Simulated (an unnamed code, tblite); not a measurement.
Removing an electron: (LiOMe)2 ring (C₂H₆Li₂O₂). The state is a singlet with charge 0. Geometry: r2SCAN-D4/def2-SVP. The unnamed code, gas phase; energy differences of separate SCF runs; the oxidised species was run as a doublet alone.

```csv
atom,x (Å),y (Å),z (Å)
Li1,0.220,0.759,0.806
O2,1.303,-0.425,0.047
C3,2.613,-0.851,0.095
Li4,-0.221,-0.760,-0.806
O5,-1.303,0.424,-0.047
C6,-2.613,0.851,-0.095
H7,2.729,-1.870,0.534
H8,3.269,-0.188,0.706
H9,3.097,-0.900,-0.909
H10,-2.729,1.870,-0.535
H11,-3.097,0.901,0.909
H12,-3.269,0.188,-0.705
```

The xTB rows come from tblite.

```
           level  −HOMO (eV)  vertical IE (eV)  −LUMO (eV)  HOMO–LUMO gap (eV)
        GFN1-xTB       10.68             13.57        6.45                4.23
        GFN2-xTB        9.34             12.26        5.70                3.64
PBE-D4/def2-TZVP        4.61              7.59        0.95                3.66
```

Question: Estimate the rows for r2SCAN-D4/def2-TZVP, PBE0-D4/def2-TZVP.

Answer: 
```tsv
level	−HOMO (eV)	vertical IE (eV)	−LUMO (eV)	HOMO–LUMO gap (eV)
r2SCAN-D4/def2-TZVP	4.87	7.70	0.32	4.55
PBE0-D4/def2-TZVP	6.09	8.03	0.36	5.73
```

 Raw xTB energy differences between charge states are shifted by several eV; the methods need an empirical correction for them.

Timing (inputs of 12 atoms), wall time on Arm Neoverse V1: r2SCAN-D4/def2-TZVP single point in the unnamed code (2 runs), 2.9 to 7 s each on 4 threads. The times give a sense of scale. The hosts were shared, and the unnamed code was a development build.
